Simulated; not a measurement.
Results of a calculation; reference values are marked as such.
All-electron atom: Rn12.625+ in [Kr] 4d10 4f14 5s2 5p(up 3, down 2.375) 5d6 (fractional occupations, a model configuration). Code: a radial shooting solver on a logarithmic mesh with Libxc functionals. Model: scalar-relativistic Kohn-Sham, LDA (Slater exchange, Perdew-Wang correlation), spin-polarised, spherical densities, finite nucleus; open shells are filled with parallel spins first (spin-orbit coupling, left out, can overturn this in heavy ions); Fermi nuclear charge, rms radius 5.6915 fm.

X-ray form factor f0, the Fourier transform of the density (f0(0) = 73.375):

| sin(theta)/lambda (1/angstrom) | f0 (electrons) |
|---|---|
| 0.05 | 73.046 |
| 0.1 | 72.077 |
| 0.15 | 70.527 |
| 0.2 | 68.482 |
| 0.25 | 66.052 |
| 0.3 | 63.353 |
| 0.4 | 57.592 |
| 0.5 | 51.940 |
| 0.6 | 46.827 |
| 0.8 | 38.574 |
| 1 | 32.330 |
| 1.25 | 26.223 |
| 1.5 | 21.586 |
| 2 | 16.058 |

Timing: the run behind this took 0.28 s on one thread (processor not recorded).
